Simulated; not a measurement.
Results of a calculation; reference values are marked as such.
Si IV, 11 electrons, occupied as [Ne] 3s1.

Code: a radial shooting solver on a logarithmic mesh with Libxc functionals. Model: non-relativistic Kohn-Sham, PBE, spin-polarised, spherical densities, point nucleus; open shells are filled with parallel spins first.

Energy parts (hartree):
part                      energy
total                 -287.10295
kinetic                286.73798
electron-nucleus      -669.79683
Hartree                115.72386
exchange-correlation   -19.76796

Orbitals (lengths in bohr, moments of r in powers of bohr; <r^-3> diverges for s and p1/2; r(90%) holds 90 % of the orbital's charge):
orbital  occ.  eigenvalue (hartree)  <r^-3>  r(90%)      <r^4>    <r^2>
1s up       1             -66.84124       -   0.199  0.0007270  0.01677
1s down     1             -66.83475       -   0.199  0.0007270  0.01677
2s up       1              -6.44157       -   0.895     0.2741   0.3855
2s down     1              -6.42953       -   0.893     0.2715   0.3843
2p up       3              -4.85497   48.22   0.898     0.2877   0.3607
2p down     3              -4.84303   48.34   0.895     0.2826   0.3586
3s up       1              -1.48161       -    2.72      23.11    3.871

The highest occupied level is 3s up at -40.317 eV. The electron density at the nucleus is 1768 e/bohr^3. The spin density at the nucleus is 6.817 e/bohr^3 (1s 0.100, 2s -0.074, 3s 6.791), a Fermi contact field of 357 T. Spin moment in Bohr magnetons: 1. The density falls to 0.001 e/bohr^3 at r = 3.03 bohr.

The run behind this needed 0.12 s (wall time) on one thread (processor not recorded).
